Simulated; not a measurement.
The numbers below are computed, except where a source is named.
C, 6 electrons, occupied as [He] 2p4 (not the ground configuration).

Code: a radial shooting solver on a logarithmic mesh with Libxc functionals. Model: Dirac Kohn-Sham, exchange-only B88, spin-unpolarised, spherical densities, finite nucleus; open shells fill j = l - 1/2 first; Fermi nuclear charge, rms radius 2.4702 fm.

Energy parts (hartree):
total: -37.02414
kinetic: 37.05569
electron-nucleus: -86.59599
Hartree: 17.36149
exchange: -4.84533

Orbitals (lengths in bohr, moments of r in powers of bohr; r(90%) holds 90 % of the orbital's charge):
| orbital | occ. | eigenvalue (hartree) | r(90%) |
|---|---|---|---|
| 1s1/2 | 2 | -10.10151 | 0.485 |
| 2p1/2 | 2 | -0.19650 | 3.09 |
| 2p3/2 | 2 | -0.19616 | 3.09 |

The highest occupied level is 2p3/2 at -5.338 eV. The electron density at the nucleus is 124.8 e/bohr^3. The density falls to 0.001 e/bohr^3 at r = 3.88 bohr.

Cost: the run behind this took 0.06 s (wall time) on one thread of Arm Neoverse N1. The host was shared with other jobs.
